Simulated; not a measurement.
Results of a calculation; reference values are marked as such.
Ta70+, 3 electrons, occupied as [He] 2s1.

Level of theory: scalar-relativistic Kohn-Sham, LDA (Slater exchange, Perdew-Wang correlation), spin-polarised, spherical densities, point nucleus; open shells are filled with parallel spins first (spin-orbit coupling, left out, can overturn this in heavy ions) (a radial shooting solver on a logarithmic mesh with Libxc functionals).

Energy parts (Ry):
| part | energy |
|---|---|
| total | -12834.3208 |
| kinetic | 15078.4051 |
| electron-nucleus | -28093.1541 |
| Hartree | 284.3720 |
| exchange-correlation | -103.9438 |

Orbitals (lengths in bohr, moments of r in powers of bohr; <r^-3> diverges for s and p1/2):
orbital  occ.  eigenvalue (Ry)      <r^2>  <r^-3>
1s up       1        -5595.226  0.0004744       -
1s down     1        -5593.187  0.0004741       -
2s up       1        -1395.967   0.006685       -
2s down     0        -1387.729   0.006698       -

The highest occupied level is 2s up at -18993.1 eV. For comparison, the ionisation energy in NIST's Atomic Spectra Database is 19088.5 eV (theoretical). In exact Kohn-Sham theory the highest level is minus the ionisation energy, but local and semilocal functionals leave it too shallow, through self-interaction and a potential that decays too fast; potentials with the right tail come closer. Summed over all electrons, <r^2> = 0.007633 bohr^2, which gives a Langevin (diamagnetic) susceptibility term of -0.00605 x 10^-6 cm^3/mol. The density falls to 0.001 e/bohr^3 at r = 0.28 bohr. Spin moment in Bohr magnetons: 1.

Cost: the run behind this took 0.04 s of wall time on one thread (processor not recorded).
